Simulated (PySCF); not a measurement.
(E)-3-methyl-2-hexene (C/C=C(\C)CCC, C7H14)

Molfile (atoms numbered from 1):
```
C7H14
     RDKit          3D

 21 20  0  0  0  0  0  0  0  0999 V2000
   -2.5271   -1.4613    0.4027 C   0  0  0  0  0  0  0  0  0  0  0  0
   -1.2798   -1.0003   -0.2924 C   0  0  0  0  0  0  0  0  0  0  0  0
   -0.6588    0.1782   -0.1229 C   0  0  0  0  0  0  0  0  0  0  0  0
   -1.1488    1.2281    0.8303 C   0  0  0  0  0  0  0  0  0  0  0  0
    0.5916    0.5133   -0.8927 C   0  0  0  0  0  0  0  0  0  0  0  0
    1.8309    0.7394   -0.0211 C   0  0  0  0  0  0  0  0  0  0  0  0
    2.2174   -0.4749    0.8071 C   0  0  0  0  0  0  0  0  0  0  0  0
   -2.4798   -1.3131    1.4933 H   0  0  0  0  0  0  0  0  0  0  0  0
   -3.4221   -0.9240    0.0435 H   0  0  0  0  0  0  0  0  0  0  0  0
   -2.7051   -2.5314    0.2263 H   0  0  0  0  0  0  0  0  0  0  0  0
   -0.8399   -1.6946   -1.0183 H   0  0  0  0  0  0  0  0  0  0  0  0
   -1.2330    2.2046    0.3240 H   0  0  0  0  0  0  0  0  0  0  0  0
   -2.1287    0.9847    1.2611 H   0  0  0  0  0  0  0  0  0  0  0  0
   -0.4428    1.3717    1.6662 H   0  0  0  0  0  0  0  0  0  0  0  0
    0.7984   -0.2963   -1.6124 H   0  0  0  0  0  0  0  0  0  0  0  0
    0.4120    1.4258   -1.4909 H   0  0  0  0  0  0  0  0  0  0  0  0
    2.6705    1.0287   -0.6754 H   0  0  0  0  0  0  0  0  0  0  0  0
    1.6640    1.6050    0.6433 H   0  0  0  0  0  0  0  0  0  0  0  0
    2.4182   -1.3466    0.1632 H   0  0  0  0  0  0  0  0  0  0  0  0
    3.1213   -0.2853    1.4057 H   0  0  0  0  0  0  0  0  0  0  0  0
    1.4084   -0.7638    1.4964 H   0  0  0  0  0  0  0  0  0  0  0  0
  1  2  1  0
  2  3  2  0
  3  4  1  0
  3  5  1  0
  5  6  1  0
  6  7  1  0
  1  8  1  0
  1  9  1  0
  1 10  1  0
  2 11  1  0
  4 12  1  0
  4 13  1  0
  4 14  1  0
  5 15  1  0
  5 16  1  0
  6 17  1  0
  6 18  1  0
  7 19  1  0
  7 20  1  0
  7 21  1  0
M  END
```

The calculation used quadratic response CAM-B3LYP/aug-cc-pVDZ first hyperpolarisability, Taylor convention, gas phase in PySCF 2.14.0. Geometry: PBE0-D3(BJ)/def2-SVP.

What is the first hyperpolarisability, and how does it disperse?

In au, Taylor convention; the vector part is βᵢ = ⅓ Σⱼ (βᵢⱼⱼ + βⱼᵢⱼ + βⱼⱼᵢ); β∥ is 3/5 of the vector part along the dipole, the dipole points from − to +:
```tsv
process	λ (nm)	β vector norm	β∥	β HRS	depolarisation ratio
static β(0;0,0)	∞	42.8	-2.8	23.5	2.74
second harmonic β(−2ω;ω,ω)	1907	46.1	-3.4	24.9	2.80
Pockels β(−ω;ω,0)	1907	43.9	-3.0	–	–
second harmonic β(−2ω;ω,ω)	1064	54.9	-5.3	28.7	2.95
Pockels β(−ω;ω,0)	1064	46.3	-3.5	–	–
```

Which lowest excitations, dipole and polarisabilities go with it?

S1 5.81 eV (f = 0.006); S2 6.29 eV (f = 0.125); S3 6.36 eV (f = 0.027); dipole 0.27 D; isotropic α 89.5 au static, 89.7 au at 1907 nm, 90.3 au at 1064 nm, 90.5 au at 953.5 nm, 92.8 au at 532 nm.

Run time: the PySCF run behind this (21 atoms in its input) took 68 s on one thread of Intel Xeon Platinum 8488C, with a peak memory of 1.2 GiB. The host was shared with other jobs, which can slow a run.
